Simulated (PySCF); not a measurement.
C$_{6}$H$_{18}$Al$_{2}$, singlet, at a GFN2-xTB geometry (such geometries of metal compounds can be far from the true shape), with bond 8-7 at 1.3 times its length. Base run: DF-SVWN5/def2-SV(P) run with PySCF.

Input for PySCF:
```python
from pyscf import gto, scf, dft

mol = gto.Mole()
mol.atom = '''
    Al    1.30599286   -0.08017043    0.01531952
    Al   -1.30736657    0.08023569    0.00588035
    C     0.00057268    1.71120232   -0.42557750
    H     0.86744926    2.19976684    0.04693203
    H    -0.82879450    2.41348977   -0.24263671
    H     0.18047921    1.76550910   -1.50893771
    C     1.89649840    0.01391851    1.91168288
    H     2.02858669   -1.25833283    2.53497634
    H     1.23044911    0.59948281    2.55325096
    H     2.88311713    0.48529869    1.98551552
    C     2.64066906   -0.01671190   -1.46120642
    H     3.37124156   -0.82816706   -1.36730248
    H     3.23062863    0.90714505   -1.45569230
    H     2.22105639   -0.10462188   -2.46943529
    C     0.00123207   -1.70726679   -0.44013061
    H    -0.86805000   -2.19964010    0.02397886
    H     0.82957574   -2.41122777   -0.25911420
    H    -0.17327223   -1.75234429   -1.52479733
    C    -1.90585777   -0.03170777    1.89851792
    H    -2.87645765   -0.53576786    1.96889671
    H    -2.04230282    0.94360784    2.37617745
    H    -1.22317578   -0.59380582    2.54360432
    C    -2.63190575    0.03050754   -1.48011790
    H    -3.22091924   -0.89390715   -1.48852803
    H    -2.20460380    0.12908879   -2.48414934
    H    -3.36391944    0.84032987   -1.38351006
'''
mol.basis = 'def2-sv(p)'
mol.verbose = 4
mol.build()

mf = dft.RKS(mol)
mf.xc = 'lda,vwn'
mf = mf.density_fit(auxbasis='def2-universal-jkfit')
mf.kernel()
mf.analyze()
```

Each row names what was changed in the base input (with any setting that the change needs).

```
change                                       ΔE vs base (mEh)  SCF cycles        outcome
-------------------------------------------  ----------------  ----------  -------------
base                                                    0.000          10      converged
level_shift = 0.1 (with mf.max_cycle = 100)             0.000          10      converged
conv_tol = 1e-4                                         0.009           6      converged
conv_tol_grad = 1e-7                                    0.000          14      converged
diis = off (with mf.max_cycle = 100)                        -         100  not converged
init_guess = atom                                       0.000          11      converged
conv_tol = 1e-11                                        0.000          13      converged
level_shift = 1.0 (with mf.max_cycle = 100)             0.000          35      converged
diis_space = 20                                         0.000          10      converged
conv_tol = 1e-6                                         0.000           8      converged
conv_tol = 1e-7                                         0.000           9      converged
init_guess = huckel                                     0.000          13      converged
DIIS = ADIIS                                            0.000          14      converged
```
